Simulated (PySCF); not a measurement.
Species: `[C@H](C)(CC[AsH2])F`. The columns A, B, C and D hold Mulliken, IAO, Hirshfeld and ESP-fitted charges (e) of one PBE0/pcSseg-1 density (PySCF), in a shuffled order. Coordinates in Å (PBE0-D3(BJ)/def2-SVP); the density's dipole moment is (-0.64, -1.32, 0.26) D.

```
atom       x       y       z       A       B       C       D
  C1  -2.314   0.061   0.384  -0.122  -0.426  -0.252  -0.637
  C2  -0.860   0.392   0.146  +0.065  +0.193  +0.096  +0.482
  F3  -0.779   1.318  -0.884  -0.114  -0.339  -0.341  -0.285
  C4  -0.011  -0.811  -0.219  -0.081  -0.264  -0.238  -0.098
  C5   1.418  -0.460  -0.606  -0.119  -0.423  -0.355  -0.233
 As6   2.455   0.353   0.881  +0.116  +0.183  -0.060  -0.210
  H7  -2.884   0.974   0.607  +0.046  +0.151  +0.132  +0.168
  H8  -2.751  -0.412  -0.509  +0.043  +0.143  +0.120  +0.173
  H9  -2.420  -0.631   1.232  +0.049  +0.145  +0.116  +0.151
 H10  -0.440   0.885   1.044  +0.031  +0.123  +0.117  +0.024
 H11  -0.498  -1.336  -1.059  +0.040  +0.137  +0.129  +0.045
 H12  -0.021  -1.509   0.636  +0.039  +0.137  +0.128  +0.059
 H13   1.965  -1.372  -0.889  +0.039  +0.147  +0.146  +0.145
 H14   1.421   0.214  -1.473  +0.033  +0.154  +0.161  +0.084
 H15   1.995   1.787   0.636  -0.033  -0.032  +0.054  +0.057
 H16   3.721   0.560   0.056  -0.033  -0.031  +0.046  +0.075
```

Question: Which column most likely holds the ESP-fitted charges?

Answer: D. Σ q r misses the density's dipole by 0.04 D (D), 1.06 D (A), 1.49 D (C), 2.47 D (B). Charges fitted to the outside potential are the only set here that is tied to the molecule's multipoles.

Question: And the Hirshfeld charges?

Answer: A. The mean sizes are 0.063 e (A), 0.156 e (C), 0.183 e (D), 0.189 e (B), and Hirshfeld charges are commonly the smallest of these schemes.

As computed, A = Hirshfeld, B = IAO, C = Mulliken, D = ESP-fitted. Hydrogens on carbon: Hirshfeld +0.03 to +0.05, IAO +0.12 to +0.15, Mulliken +0.12 to +0.16, ESP-fitted +0.02 to +0.17 e.

The Hirshfeld scheme weights the molecular density at each point by an atom's share of the summed free-atom densities. The Mulliken scheme gives each basis function's population to the atom it is centred on and halves the overlap population of two atoms between them.

Isolated species at its PBE0-D3(BJ)/def2-SVP geometry (one conformer only). The calculation is non-relativistic, for arsenic too.

Shape of the structure used: `[CH3:1][C@H:2]([F:3])[CH2:4][CH2:5][AsH2:6]`: C1–C2–C4–C5 174°, C2–C4–C5–As6 64°, H–As6–C5–C4 -86°, H–As6–C5–C4 -178°.

Cost: the PBE0/pcSseg-1 NMR shielding run behind this (16 atoms in its input) needed 30 s on one thread (processor not recorded).
